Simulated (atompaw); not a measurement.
**PBE PAW (atompaw) dataset for americium (Am), scalar-relativistic all-electron reference.**

- Element: americium
- Generator: atompaw 4.2.0.5
- Type: PAW
- Functional: PBE
- Relativity: scalar-relativistic
- Frozen core: [Xe] 4f14 5d10
- Valence charge: 17
- Reference configuration: 5f7 6s2 6p6 6d0 7s1 7p0 (charge +1)
- Partial waves: 6s (bound): rc 1.95 bohr; 7s (bound): rc 3.00 bohr; 6p (bound): rc 1.95 bohr; 7p (bound, empty): rc 3.00 bohr; 6d (bound, empty): rc 3.00 bohr; 6d channel at -0.05 Ry: rc 3.00 bohr; 5f (bound): rc 3.00 bohr; 5f channel at 0.4 Ry: rc 3.00 bohr
- Local potential: vpsmatchnc scheme with l = 4 at 0.5 Ry, radius 2.75 bohr
- Core correction: smooth core density matched at 2.95 bohr
- Augmentation charge: besselshape compensation charge, radius 2.55 bohr; PAW radius 3.00 bohr; waves and projectors: custom polynom vanderbiltortho

- Cutoffs needed: 18 Ry and 25 Ry (the cutoffs (Ry, on a coarse ladder) from which the occupation-weighted sum of valence levels, in a spherical-Bessel basis at the reference potential, stays within 10 and 1 mRy of its value at 400 Ry)
- Ghost test: no extra level below or beside the all-electron valence levels (s, p, d, f tested) (spherical-Bessel basis up to 400 Ry, 20 bohr box)
- Lowest eigenvalue of the overlap operator: 0.47 (s channel)
- Overlap eigenvalues printed by atompaw (projector basis): 0.301, 0.312, 0.676, 4.36, 47.1, 737, 1.77e+03, 1.17e+04
- Share of each valence orbital outside the PAW sphere: 6s 0 %, 7s 71 %, 6p 3 %, 7p 92 %, 6d 44 %, 5f 3 %

Timing: the atompaw run behind this took 12 s on one thread (processor not recorded).
